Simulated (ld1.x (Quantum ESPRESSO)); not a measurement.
An odd input for ld1.x (Quantum ESPRESSO) 7.5 (protactinium (Pa))

Command:

```bash
ld1.x < Pa.in > Pa.out
```

Input:

```
&input
   title='Pa', zed=91., rel=1, dft='WC', iswitch=3, dx=0.006,
   config='[Rn] 5f2 6d2 7s1 7p0',
   nld=4, rlderiv=4.35, eminld=-2.0, emaxld=5.0, deld=0.02
 /
 &inputp
   pseudotype=1, tm=.true., lloc=1,
   nlcc=.true., rcore=1.40,
   file_pseudopw='Pa.pp', file_wfcaegen='ae.wfc', file_wfcncgen='nc.wfc'
 /
4
7S  1  0   1.00   0.00  2.60  2.60  0.0
6D  3  2   2.00   0.00  3.85  3.85  0.0
5F  4  3   2.00   0.00  1.90  1.90  0.0
7P  2  1   0.00   0.00  4.00  4.00  0.0
 &test
   configts(1)='5f2 6d2 7s1 7p0'
 /
```

This is an input that runs to its end, with one change: mesh step dx=0.006.

Task: How does the run end?

Result: The program runs through. The occupied levels of the test differ from the all-electron ones by at most 0.00000 Ry (unchanged input: 0.00000 Ry).

```

     Etot =  -54408.442449 Ry,  -27204.221224 Ha, -740264.571259 eV
     Etotps =   -26.521370 Ry,     -13.260685 Ha,    -360.841627 eV

     Ekin =      20.667951 Ry,      10.333976 Ha,     281.201802 eV
     Encl =     -13.789882 Ry,      -6.894941 Ha,    -187.620905 eV
     Ehrt =       8.141817 Ry,       4.070908 Ha,     110.775058 eV
     Ecxc =     -22.339186 Ry,     -11.169593 Ha,    -303.940103 eV
     (Ecc =     -17.854966 Ry,      -8.927483 Ha,    -242.929188 eV)
     Epseu=     -19.202071 Ry,      -9.601035 Ha,    -261.257479 eV

     ---------------------- End of pseudopotential test ----------------------
```

Cost: of two timed runs behind this, the shorter took 1.4 s of wall time and the longer 2.9 s, on one thread (processor not recorded).
